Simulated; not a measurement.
The gradient vanishes at this geometry of W(O)2(OH)2.

```xyz
7

W      0.0001     0.2681     0.0000
O      0.0004     2.0234     0.0000
O     -0.0003    -1.5637     0.0000
O     -1.9317     0.2679     0.0000
H     -2.3144    -0.6308     0.0000
O      1.9318     0.2671     0.0000
H      2.3141    -0.6318     0.0000
```
Charge 0, spin multiplicity 1.

Task: A frequency calculation with PBE/def2-TZVP with def2 ECPs, restricted follows. What does it show?

Result: Saddle of order 2, 395i, 159i cm⁻¹. Modes (cm⁻¹): 395i, 159i, 142, 249, 341, 630, 655, 708, 717, 729, 742, 772 (the lowest ones). The lowest imaginary mode moves mainly O2, O3, O4, O6. Stepping along it and relaxing lowers the energy by 473.1 kJ/mol: the bonds are kept (that point against this one: O–W 1.73/1.90 against 1.76/1.83/1.93 Å; sorted bond angles differing by up to 70°), and the point group is then Cs (minimum). Another start of this set ends 2.00 kJ/mol lower than the final point (same bonds; that end against this one: another conformation or arrangement; C2). Spin–orbit coupling is left out, which matters for heavy atoms.
